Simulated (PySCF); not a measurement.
One of the candidates below gave these computed data.

All candidates are CH9ClO2Si3.

- Polarisability: 111.7 au [B3LYP/def2-SVPD]
- NMR, other nuclei: isotropic shieldings of nuclei other than C and H, by class: 269 (1 O), 270 (1 O), 375 (1 Si), 393 (1 Si), 474 (1 Si), 848 (1 Cl) ppm [GIAO PBE0/pcSseg-1]
- Dipole: 1.10 D [B3LYP/def2-SVPD]
- Rotational structure: rotational constants A, B, C: 1.245, 0.840, 0.756 GHz [GFN2-xTB]
- UV, strongest line: among the 8 lowest singlet transitions: S3 at 7.06 eV (176 nm, f = 0.066) [TDDFT B3LYP/def2-SVPD]
- 1H NMR: chemical shifts (computed TMS as zero) by class: 5.14 (3 H), 3.83 (3 H), 3.33 (3 H) ppm [GIAO PBE0/pcSseg-1]
- 13C NMR: chemical shifts (computed TMS as zero) by class: 51.2 (1 C) ppm [GIAO PBE0/pcSseg-1]
- UV, first state: lowest singlet excitation: 6.81 eV (182 nm, f = 0.040) [TDDFT B3LYP/def2-SVPD]
- Triplet: lowest triplet excitation (Tamm–Dancoff): 6.15 eV [TDA B3LYP/def2-SVPD]

Gas-phase values; electronic properties from PySCF, density fitting. Levels stand in brackets. Geometry: GFN2-xTB, one conformer, isolated molecule. GFN2-xTB frequencies show an imaginary mode (26i cm⁻¹), so this geometry is no minimum at that level. NMR classes are plain means over equivalent atoms (diastereotopic ones count apart unless rotation or inversion swaps them), as if these changed places fast.

Question: Which candidate is it?
A. `C[Si@]([SiH3])(Cl)O[SiH2]O`
B. `CO[SiH2]O[SiH2][SiH2]Cl`
C. `[SiH3]O[SiH2]O[SiH2]CCl`
D. `CO[Si@]([SiH3])(Cl)O[SiH3]`

Answer: D. It is `CO[Si@]([SiH3])(Cl)O[SiH3]`. Numbering: `[CH3:1][O:2][Si@:3]([SiH3:4])([Cl:5])[O:6][SiH3:7]`. Its formula, CH9ClO2Si3, gives 0 degrees of unsaturation, so no ring and no π bond. The one carbon: methoxy carbon [C1] (51.2 ppm). Hydrogen classes from least to most shielded: 3 H on an oxygen-bound silicon, Si7 (5.14 ppm), 3 H on a methoxy carbon, C1 (3.83 ppm), 3 H on an SiH3 silicon, Si4 (3.33 ppm). The other shieldings belong to: 269 ppm, siloxane oxygen [O6]; 270 ppm, silyl ether oxygen [O2]; 375 ppm, chlorine-bound silicon [Si3]; 393 ppm, oxygen-bound silicon [Si7]; 474 ppm, SiH3 silicon [Si4]; 848 ppm, silicon-bound chlorine [Cl5]. S1 is mainly HOMO→LUMO (weight 0.89); the largest Löwdin shares of the orbital it empties are 0.30 on the silyl ether oxygen, 0.19 on the SiH3 silicon, 0.15 on the chlorine-bound silicon and 0.09 on the silicon-bound chlorine, of the orbital it fills 0.21 on the SiH3 silicon, 0.17 on the chlorine-bound silicon, 0.13 on the oxygen-bound silicon and 0.09 on the silicon-bound chlorine. The optimised geometry has point group C1 and is an asymmetric top.

The others, at the same levels:
- `C[Si@]([SiH3])(Cl)O[SiH2]O` fails: its computed 13C shifts are 11.2 (1 C) ppm, 1H shifts are 5.13 (1 H), 4.83 (1 H), 3.49 (3 H), 2.44 (1 H), 0.61 (3 H) ppm and lowest singlet excitation is 6.49 eV (191 nm, f = 0.047) (against 6.81 eV).
- `CO[SiH2]O[SiH2][SiH2]Cl` fails: its computed 1H shifts are 5.56 (2 H), 5.37 (2 H), 4.85 (2 H), 3.76 (3 H) ppm, lowest singlet excitation is 5.97 eV (208 nm, f = 0.016) (against 6.81 eV) and lowest triplet excitation (Tamm–Dancoff) is 5.42 eV (against 6.15 eV).
- `[SiH3]O[SiH2]O[SiH2]CCl` fails: its computed 13C shifts are 31.3 (1 C) ppm, 1H shifts are 5.24 (3 H), 5.02 (2 H), 4.89 (2 H), 3.27 (2 H) ppm and lowest singlet excitation is 6.33 eV (196 nm, f = 0.011) (against 6.81 eV).

Each candidate is one conformer, not necessarily the lowest. Dipoles, sizes and rotational constants follow the conformer. The torsions of the flexible species, by atom-mapped SMILES:
- `[CH3:1][O:2][Si@:3]([SiH3:4])([Cl:5])[O:6][SiH3:7]`: C1–O2–Si3–Si4 67°, O2–Si3–O6–Si7 60°
- `[CH3:1][Si@:2]([SiH3:3])([Cl:4])[O:5][SiH2:6][OH:7]`: C1–Si2–O5–Si6 154°, Si2–O5–Si6–O7 -14°, H–O7–Si6–O5 -41°
- `[CH3:1][O:2][SiH2:3][O:4][SiH2:5][SiH2:6][Cl:7]`: C1–O2–Si3–O4 -179°, O2–Si3–O4–Si5 4°, Si3–O4–Si5–Si6 -5°, O4–Si5–Si6–Cl7 -178°
- `[SiH3:1][O:2][SiH2:3][O:4][SiH2:5][CH2:6][Cl:7]`: Si1–O2–Si3–O4 5°, O2–Si3–O4–Si5 -4°, Si3–O4–Si5–C6 62°, O4–Si5–C6–Cl7 178°

Wall times with 16 atoms in the input: PBE0/pcSseg-1 NMR shielding (4 runs), 28 to 58 s each; TDDFT B3LYP/def2-SVPD (4 runs), 53 s to 1.8 min each. They ran on one thread of various Arm Neoverse and Intel Xeon processors. Each time covers all that its run computed. The hosts were shared with other jobs.
